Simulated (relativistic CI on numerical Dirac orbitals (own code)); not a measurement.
Line list: Electric-dipole lines, Ra³⁸⁺

Calculated at this level of theory: Dirac-Coulomb-Breit CI, separate exchange-only KLI orbitals for each configuration, QED by a radiative potential, unscaled Slater integrals (own radial code, finite nucleus).

CI space (outside the closed core [Ar] 3d10): 4s²4p⁶4d¹⁰4f⁴, 4s²4p⁶4d⁹4f⁵, 4s²4p⁶4d¹⁰4f³5s, 4s²4p⁵4d¹⁰4f⁵, 4s²4p⁶4d¹⁰4f³5p, 4s²4p⁶4d¹⁰4f²5s², 4s²4p⁶4d¹⁰4f²5s5p, 4s4p⁶4d¹⁰4f⁵, 4s²4p⁶4d¹⁰4f³5d, 4s²4p⁶4d⁹4f⁴5s, 4s²4p⁶4d¹⁰4f²5p², 4s²4p⁶4d¹⁰4f²5s5d, 4s²4p⁶4d⁹4f³5s², 4s²4p⁶4d¹⁰4f³5f, 4s²4p⁶4d¹⁰4f²5p5d, 4s²4p⁶4d¹⁰4f³5g, 4s²4p⁶4d¹⁰4f³6s, 4p⁶4d¹⁰4f⁶, 4s²4p⁶4d¹⁰4f³6p, 4s²4p⁶4d¹⁰4f³6d. Levels of other configurations are missing.

```
λ vac (nm)                  Lower                       Upper   A (s⁻¹)  log gf  S velocity/length
    3.9528  4s²4p⁶4d¹⁰4f⁴ ⁵I4 [1]     4s²4p⁶4d⁹4f⁵ ³F°4 [387]  3.10e+10   -1.18               0.67
    3.9616  4s²4p⁶4d¹⁰4f⁴ ⁵I4 [1]     4s²4p⁶4d⁹4f⁵ ³H°4 [373]  2.23e+10   -1.33               0.65
    3.9689  4s²4p⁶4d¹⁰4f⁴ ⁵I4 [1]     4s²4p⁶4d⁹4f⁵ ³H°4 [361]  1.89e+11   -0.39               0.66
    3.9733  4s²4p⁶4d¹⁰4f⁴ ⁵I4 [1]     4s²4p⁶4d⁹4f⁵ ³G°4 [357]  5.85e+10   -0.90               0.67
    3.9899  4s²4p⁶4d¹⁰4f⁴ ⁵I4 [1]     4s²4p⁶4d⁹4f⁵ ⁵H°4 [330]  5.23e+10   -0.95               0.69
    4.0044  4s²4p⁶4d¹⁰4f⁴ ⁵I4 [1]     4s²4p⁶4d⁹4f⁵ ³F°4 [314]  1.89e+10   -1.39               0.67
    4.0331  4s²4p⁶4d¹⁰4f⁴ ³F2 [2]     4s²4p⁶4d⁹4f⁵ ⁵F°1 [380]  2.62e+11   -0.72               0.66
    4.0421  4s²4p⁶4d¹⁰4f⁴ ⁵I5 [3]     4s²4p⁶4d⁹4f⁵ ³G°5 [398]  2.28e+10   -1.21               0.65
    4.0445  4s²4p⁶4d¹⁰4f⁴ ⁵I5 [3]  4s²4p⁶4d¹⁰4f³5s ⁵I°5 [396]  1.34e+10   -1.44               0.65
    4.0464  4s²4p⁶4d¹⁰4f⁴ ⁵I5 [3]     4s²4p⁶4d⁹4f⁵ ³H°6 [392]  2.18e+10   -1.16               0.70
    4.0481  4s²4p⁶4d¹⁰4f⁴ ⁵I5 [3]  4s²4p⁶4d¹⁰4f³5s ⁵I°6 [389]  2.06e+10   -1.18               0.69
    4.0605  4s²4p⁶4d¹⁰4f⁴ ⁵I5 [3]     4s²4p⁶4d⁹4f⁵ ³H°6 [368]  4.75e+10   -0.82               0.69
    4.0681  4s²4p⁶4d¹⁰4f⁴ ⁵I4 [1]     4s²4p⁶4d⁹4f⁵ ³G°3 [246]  5.98e+10   -0.98               0.64
    4.0781  4s²4p⁶4d¹⁰4f⁴ ⁵I4 [1]     4s²4p⁶4d⁹4f⁵ ⁵H°3 [237]  1.23e+11   -0.67               0.65
    4.0851  4s²4p⁶4d¹⁰4f⁴ ⁵I5 [3]     4s²4p⁶4d⁹4f⁵ ³H°4 [333]  6.95e+10   -0.81               0.65
    4.0883  4s²4p⁶4d¹⁰4f⁴ ⁵I5 [3]     4s²4p⁶4d⁹4f⁵ ⁵H°4 [330]  8.10e+10   -0.74               0.66
    4.0906  4s²4p⁶4d¹⁰4f⁴ ³F2 [2]     4s²4p⁶4d⁹4f⁵ ³F°2 [307]  1.25e+11   -0.81               0.69
    4.0938  4s²4p⁶4d¹⁰4f⁴ ⁵I4 [1]     4s²4p⁶4d⁹4f⁵ ⁵F°3 [222]  2.42e+10   -1.37               0.63
    4.0938  4s²4p⁶4d¹⁰4f⁴ ⁵I6 [4]     4s²4p⁶4d⁹4f⁵ ³G°5 [398]  4.49e+10   -0.91               0.64
    4.0971  4s²4p⁶4d¹⁰4f⁴ ⁵I4 [5]     4s²4p⁶4d⁹4f⁵ ⁵H°3 [395]  5.89e+10   -0.98               0.66
    4.0995  4s²4p⁶4d¹⁰4f⁴ ³F2 [2]     4s²4p⁶4d⁹4f⁵ ⁵G°2 [297]  1.08e+11   -0.87               0.69
    4.1127  4s²4p⁶4d¹⁰4f⁴ ⁵I6 [4]     4s²4p⁶4d⁹4f⁵ ³H°6 [368]  2.68e+10   -1.05               0.64
    4.1222  4s²4p⁶4d¹⁰4f⁴ ⁵I5 [3]     4s²4p⁶4d⁹4f⁵ ³H°6 [296]  2.58e+10   -1.07               0.68
    4.1246  4s²4p⁶4d¹⁰4f⁴ ³K7 [7]     4s²4p⁶4d⁹4f⁵ ⁵K°7 [383]  1.29e+10   -1.31               0.65
    4.1578  4s²4p⁶4d¹⁰4f⁴ ³F2 [2]     4s²4p⁶4d⁹4f⁵ ⁵H°3 [237]  2.80e+10   -1.29               0.69
    4.1899  4s²4p⁶4d¹⁰4f⁴ ³K7 [7]     4s²4p⁶4d⁹4f⁵ ³K°8 [305]  1.41e+10   -1.20               0.68
    4.1987  4s²4p⁶4d¹⁰4f⁴ ³K7 [7]     4s²4p⁶4d⁹4f⁵ ³M°8 [295]  1.35e+10   -1.22               0.66
    4.1998  4s²4p⁶4d¹⁰4f⁴ ³K8 [9]     4s²4p⁶4d⁹4f⁵ ³M°9 [310]  2.50e+10   -0.90               0.68
    4.2256  4s²4p⁶4d¹⁰4f⁴ ³K8 [9]     4s²4p⁶4d⁹4f⁵ ³M°9 [283]  1.54e+10   -1.11               0.67
    4.2498  4s²4p⁶4d¹⁰4f⁴ ⁵I6 [4]     4s²4p⁶4d⁹4f⁵ ⁵K°7 [225]  1.40e+10   -1.25               0.65
```

Terms are leading LS components. Brackets give the number of a level in order of energy, since labels repeat. The list gives strong lines, with weight on those to low levels, among the lowest 400 of 9864 levels, so that lines to higher ones, which can be the strongest, are missing. Levels whose partners in the same complex of configurations lie outside the list can be far off, and so can their lines. Rates are taken at the computed energies, electric ones in the length gauge. A velocity-to-length ratio far from 1 marks an uncertain rate.

At this charge energies of transitions that change n are usually good to better than 1 %, and those within a shell (Δn = 0) to a few per cent. Terms inside the open d or f shell come out 10 to 20 % too wide with unscaled integrals.

LS names give the leading component of a level, which can be under half, so a name can repeat, a term be missing and a line seem to break the LS rules.

The calculation behind this needed 13 s (wall time) on one thread (processor not recorded).
